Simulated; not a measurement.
H₃Sb, triplet, geometry from GFN2-xTB (a higher spin typed on purpose: for a closed-shell molecule this is an excited state) (all electrons, no relativity); HF/STO-3G.

Starting point, a job that works:

Input for the program:
Input:
```yaml
crystal:
  periodic: [false, false, false]
  atoms:
    - {symbol: Sb, position_ang: [-0.03072174, 0.00612194, 0.00294575]}
    - {symbol: H, position_ang: [-0.40271124, -1.90552364, 0.08879553]}
    - {symbol: H, position_ang: [0.34262816, 1.91749643, -0.08303447]}
    - {symbol: H, position_ang: [1.62689170, -0.32419160, -0.15599435]}
basis:
  gaussian:
    orbitals: STO-3G
hamiltonian:
  xc: hf
magnetization: {spin_polarized: true, initial_magnetization: 2}
```

It converges to -6252.93730 Eh.

Edit:
Input:
```diff
   gaussian:
-    orbitals: STO-3G
+    orbitals_basis: STO-3G
 hamiltonian:
```

**Question.** What does the program do after this edit?

**Answer.** A key is misspelt. The program stops before any SCF cycle: `Error: YAML parse error: error: line 10 column 5: unknown field 'orbitals_basis', expected one of orbitals, fitting, final_grid, nuclear_model, ghost_atoms, point_charges, symmetry_tolerance_ang, pivot_positions_ang, initial_orbitals, maximum_overlap, occupati`.

Edit:
```diff
 magnetization: {spin_polarized: true, initial_magnetization: 2}
+total_charge: 0.5
```

**Question.** What happens when this is run?

**Answer.** The charge isn't a whole number. The program stops before any SCF cycle: `Error: invalid value for 'total_charge': a molecule in open space takes a whole number`.

Edit:
Input:
```diff
-    - {symbol: H, position_ang: [1.62689170, -0.32419160, -0.15599435]}
+    - {symbol: H, position_ang: [0.46656229, -0.09297212, -0.04473628]}
 basis:
```

**Question.** What happens when this is run?

**Answer.** Two atoms were placed far too close. The run ends without an error, but with the wrong result: -6248.63115 Eh against -6252.93730 Eh for the correct input (4.31 Eh). <S^2> hardly changes (2.10 in place of 2.09), so it gives no warning.
